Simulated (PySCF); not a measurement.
Structure and largest two-photon cross section among the few lowest singlets (linear parallel light, single beam, Lorentzian half width 0.1 eV, states within 0.08 eV summed)

Method used: PySCF 2.14.0, TDDFT CAM-B3LYP/aug-cc-pVDZ excited states, vertical, gas phase. Geometry: PBE0-D3(BJ)/def2-SVP.

Each molecule in one low-energy conformer.

Q: How does the largest two-photon cross section among the few lowest singlets (linear parallel light, single beam, Lorentzian half width 0.1 eV, states within 0.08 eV summed) change along this series?
- CS(=O)(=O)c1ccc(O)cc1 (H on C replaced by OH)
- CS(=O)(=O)c1ccc(Cl)cc1 (H on C replaced by Cl)
- CS(=O)(=O)c1ccc(F)cc1 (H on C replaced by F)

A: 
| molecule | S1 (eV) | f(S1) | largest σ (GM) | at photon λ (nm) |
| --- | --- | --- | --- | --- |
| CS(=O)(=O)c1ccc(O)cc1 | 5.16 | 0.011 | 1.3 | 437 |
| CS(=O)(=O)c1ccc(Cl)cc1 | 5.24 | 0.001 | 1.4 | 438 |
| CS(=O)(=O)c1ccc(F)cc1 | 5.37 | 0.000 | 0.5 | 417 |

The largest two-photon cross section among the few lowest singlets (linear parallel light, single beam, Lorentzian half width 0.1 eV, states within 0.08 eV summed) is lowest for CS(=O)(=O)c1ccc(F)cc1 and highest for CS(=O)(=O)c1ccc(Cl)cc1.

Run times: 3 timed runs behind this (inputs of 18 to 19 atoms) needed 99 s to 2.5 min of wall time each, on one thread of various AMD EPYC, Arm Neoverse and Intel Xeon processors. The hosts were shared with other jobs.
